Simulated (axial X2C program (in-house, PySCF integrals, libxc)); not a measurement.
Spin–orbit effects down a group: molecules with H, PBE0

Computed with an in-house relativistic program for diatomic molecules, spin-free (one-electron X2C) or two-component (2c: spin–orbit coupling with atomic mean-field Coulomb and Gaunt terms, which also bring small scalar terms), in Dyall basis sets with cores contracted in-house; open shells are unrestricted.

Basis sets: Cs dyall-cv3z, Fr dyall-cv3z, H dyall-v3z, K dyall-cv3z, Li dyall-cv3z, Rb dyall-cv3z.

| molecule | spin-free state | Re (Å) | ωe (cm⁻¹) | De (eV) | 2c state | Re 2c (Å) | ωe 2c (cm⁻¹) | De 2c (eV) |
| --- | --- | --- | --- | --- | --- | --- | --- | --- |
| LiH | M_S = 0, Λ = 0 | 1.597 | 1409.1 | 2.29 | Ω = 0 | 1.597 | 1409.0 | 2.29 |
| KH | M_S = 0, Λ = 0 | 2.235 | 985.3 | 1.71 | Ω = 0 | 2.235 | 985.4 | 1.71 |
| RbH | M_S = 0, Λ = 0 | 2.356 | 938.5 | 1.68 | Ω = 0 | 2.356 | 938.7 | 1.68 |
| CsH | M_S = 0, Λ = 0 | 2.476 | 896.6 | 1.77 | Ω = 0 | 2.474 | 897.7 | 1.77 |
| FrH | M_S = 0, Λ = 0 | 2.526 | 898.3 | 1.64 | Ω = 0 | 2.515 | 906.0 | 1.65 |

Each entry is the lowest single determinant of a limited PBE0 search at one distance. De goes to single-determinant-based atoms at the same level (for ions the charge split of lowest energy) and is withheld (n/a) where an atom does not fit its ground term or J level. Main or longest-lived isotopes.

Run times: 10 timed runs behind this (inputs of 2 atoms) took 0.48 to 4.9 s of wall time each (median 1.5 s), on one thread of Arm Neoverse V1 (where recorded). Some hosts were shared with other jobs, which can slow a run.
